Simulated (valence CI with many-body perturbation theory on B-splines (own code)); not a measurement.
# E1 transitions of Bk XVII

Computed by relativistic CI+MBPT: three valence electrons over a frozen Dirac-Fock core [Xe] 4f14 5d10, radial functions for each j: 7 s, 7 p, 7 d, 7 f, 4 g, 2 h, with the one-electron correlation potential Σ1 (screened to all orders), the two-electron term Σ2, the three-electron term Σ3, Breit, model QED; selected single and double excitations, second order for the rest, scaled by the run's own slope (own B-spline code, finite nucleus).

No measured levels were compared; by estimate terms of the open shell hold to a few per cent of their energy, and close levels can change places; configurations with another count of f electrons can be misplaced by thousands of cm⁻¹. The lowest computed level is not the ground level that NIST lists (2F°5/2, for many ions itself from theory).

Lines 201 to 250 of 547 in falling wavelength, among levels below 789050 cm⁻¹, chosen from the strongest by gf and those to the six lowest levels. Wavelengths and rates use the calculated energies, so an error of 5000 cm⁻¹ moves a line at 284.8 Å by 1.4 % and its rate by three times that or more. Electric multipoles are in the length gauge, E1 and E2 with the static RPA response of the core. Weak lines are less certain than strong ones. Lines between different terms over intervals too small for the method are left out, as are lines whose strength nearly cancels. Where a level lies close to another of its J and parity, the split of strength between their lines is uncertain. The highest levels of a list are the least certain.

Levels are named by their leading jj configuration (3d3/2^4 stands for four electrons in 3d with j = 3/2), which in mixed levels can hold well under half, so a name can repeat and another be missing. Letters in brackets count levels of one name in rising energy.

```
λ vac (Å)                           Upper                        Lower   A (s⁻¹)  S (a.u.)
    284.8          (6s 6p1/2 6d3/2) J=5/2       (6s 6p1/2 6p3/2) J=5/2  2.59e+09  1.77e-01
    277.6       (5f5/2 5f7/2^2) J=5/2 [d]       (5f5/2 6s 6p1/2) J=7/2  8.84e+07  5.60e-03
    277.4          (5f5/2 6s 6d3/2) J=9/2       (5f5/2 6s 6p3/2) J=9/2  3.64e+09  3.83e-01
    277.0      (5f5/2 6s 6d3/2) J=5/2 [b]   (5f5/2 6s 6p3/2) J=3/2 [a]  2.78e+09  1.75e-01
    274.4              (6s^2 6d3/2) J=3/2           (6s^2 6p3/2) J=3/2  1.13e+09  4.61e-02
    260.4      (5f5/2 6s 6p3/2) J=7/2 [a]           (5f7/2 6s^2) J=7/2  7.43e+08  5.18e-02
    260.2      (5f5/2 6s 6p3/2) J=5/2 [a]           (5f7/2 6s^2) J=7/2  1.42e+08  7.41e-03
    257.3              (6s^2 6d5/2) J=5/2           (6s^2 6p3/2) J=3/2  2.42e+10  1.22e+00
    256.7           (5f5/2^2 6p3/2) J=7/2   (5f5/2 5f7/2 6s) J=5/2 [a]  1.82e+09  1.21e-01
    256.2       (5f5/2 6p1/2 6p3/2) J=9/2  (5f5/2 5f7/2 6s) J=11/2 [b]  3.33e+09  2.77e-01
    253.6   (5f5/2 6p1/2 6p3/2) J=7/2 [a]   (5f5/2 5f7/2 6s) J=9/2 [a]  2.79e+09  1.80e-01
    253.6           (5f5/2^2 6p3/2) J=9/2   (5f5/2 5f7/2 6s) J=9/2 [b]  1.53e+09  1.23e-01
    253.4      (6s 6p1/2 6p3/2) J=3/2 [a]           (5f5/2 6s^2) J=5/2  1.94e+08  6.23e-03
    252.7          (6s 6p1/2 6p3/2) J=5/2           (5f7/2 6s^2) J=7/2  1.64e+09  7.84e-02
    252.7   (5f5/2 5f7/2 6p3/2) J=9/2 [c]          (5f7/2^2 6s) J=11/2  1.97e+09  1.57e-01
    252.4   (5f7/2 6p1/2 6p3/2) J=5/2 [a]           (5f7/2^2 6s) J=7/2  2.40e+09  1.14e-01
    252.1  (5f5/2 5f7/2 6p3/2) J=11/2 [a]  (5f5/2 5f7/2 6s) J=11/2 [b]  4.33e+09  4.11e-01
    251.2           (5f5/2^2 6p3/2) J=9/2   (5f5/2 5f7/2 6s) J=9/2 [a]  2.65e+09  2.08e-01
    251.1       (5f7/2^2 6p3/2) J=5/2 [a]           (5f7/2^2 6s) J=3/2  4.76e+09  2.23e-01
    251.0   (5f5/2 5f7/2 6p3/2) J=9/2 [a]           (5f7/2^2 6s) J=9/2  1.58e+09  1.24e-01
    250.2   (5f5/2 6p1/2 6p3/2) J=7/2 [a]   (5f7/2 6s 6p1/2) J=7/2 [b]  1.82e+09  1.13e-01
    248.4           (5f5/2^2 6p3/2) J=7/2   (5f7/2 6s 6p1/2) J=7/2 [b]  1.91e+09  1.16e-01
    248.3      (5f5/2 6s 6p3/2) J=7/2 [a]           (5f5/2 6s^2) J=5/2  1.02e+08  6.16e-03
    248.1      (5f5/2 6s 6p3/2) J=5/2 [a]           (5f5/2 6s^2) J=5/2  1.24e+09  5.60e-02
    248.0   (5f5/2 5f7/2 6p3/2) J=1/2 [a]       (5f5/2 5f7/2 6s) J=1/2  7.66e+09  1.15e-01
    247.6      (6s 6p1/2 6p3/2) J=3/2 [a]           (6s^2 6p1/2) J=1/2  6.97e+08  2.09e-02
    247.0  (5f5/2 5f7/2 6p3/2) J=11/2 [c]      (5f5/2 5f7/2 6s) J=13/2  1.99e+09  1.78e-01
    246.7   (5f5/2 5f7/2 6p3/2) J=9/2 [e]          (5f7/2^2 6s) J=11/2  2.81e+09  2.08e-01
    246.3       (5f5/2 6p1/2 6p3/2) J=9/2   (5f5/2 5f7/2 6s) J=9/2 [a]  3.44e+09  2.54e-01
    246.2          (5f5/2^2 6p3/2) J=11/2   (5f5/2 5f7/2 6s) J=9/2 [a]  1.17e+09  1.03e-01
    245.7   (5f5/2 5f7/2 6p3/2) J=9/2 [e]           (5f7/2^2 6s) J=7/2  2.07e+09  1.51e-01
    245.5      (5f7/2 6s 6p3/2) J=7/2 [a]           (5f7/2 6s^2) J=7/2  1.53e+09  8.93e-02
    245.1   (5f5/2 5f7/2 6p3/2) J=5/2 [a]   (5f5/2 5f7/2 6s) J=5/2 [b]  3.59e+09  1.57e-01
    245.0       (5f7/2 6p1/2 6p3/2) J=3/2       (5f5/2 5f7/2 6s) J=1/2  6.51e+09  1.89e-01
    244.9           (5f5/2^2 6p3/2) J=7/2           (5f5/2^2 6s) J=5/2  3.55e+09  2.06e-01
    244.8      (5f7/2^2 6p3/2) J=11/2 [a]          (5f7/2^2 6s) J=11/2  1.28e+09  1.12e-01
    244.5           (5f7/2^2 6p3/2) J=1/2           (5f7/2^2 6s) J=3/2  1.56e+10  2.25e-01
    244.4      (5f7/2 6s 6p3/2) J=5/2 [a]           (5f7/2 6s^2) J=7/2  2.41e+09  1.04e-01
    244.4       (5f7/2^2 6p3/2) J=5/2 [a]           (5f7/2^2 6s) J=5/2  2.66e+09  1.15e-01
    244.4      (5f5/2 6s 6p3/2) J=3/2 [a]           (5f5/2 6s^2) J=5/2  1.11e+09  3.21e-02
    243.2   (5f5/2 5f7/2 6p3/2) J=5/2 [b]   (5f5/2 5f7/2 6s) J=3/2 [b]  2.64e+09  1.12e-01
    243.2   (5f5/2 5f7/2 6p3/2) J=7/2 [b]   (5f5/2 5f7/2 6s) J=5/2 [b]  2.42e+09  1.37e-01
    243.2  (5f5/2 5f7/2 6p3/2) J=13/2 [b]      (5f5/2 5f7/2 6s) J=13/2  1.34e+09  1.33e-01
    242.8   (5f5/2 5f7/2 6p3/2) J=7/2 [a]   (5f5/2 5f7/2 6s) J=7/2 [b]  5.00e+09  2.83e-01
    242.7   (5f5/2 5f7/2 6p3/2) J=9/2 [a]   (5f5/2 5f7/2 6s) J=9/2 [b]  4.53e+09  3.19e-01
    242.5  (5f5/2 5f7/2 6p3/2) J=11/2 [a]   (5f5/2 5f7/2 6s) J=9/2 [a]  2.90e+09  2.45e-01
    242.4      (5f7/2 6s 6p3/2) J=9/2 [a]           (5f7/2 6s^2) J=7/2  1.04e+09  7.33e-02
    241.7       (5f7/2^2 6p3/2) J=9/2 [a]           (5f7/2^2 6s) J=7/2  8.82e+09  6.15e-01
    241.6          (5f7/2^2 6p3/2) J=13/2          (5f7/2^2 6s) J=11/2  1.60e+10  1.56e+00
    241.4  (5f5/2 5f7/2 6p3/2) J=11/2 [c]  (5f5/2 5f7/2 6s) J=11/2 [b]  1.60e+10  1.33e+00
```

Time and hardware: the run behind this needed 2.3 min (wall time) on one thread of Intel Xeon at 2.3 GHz. The host was shared, so the time is rough.
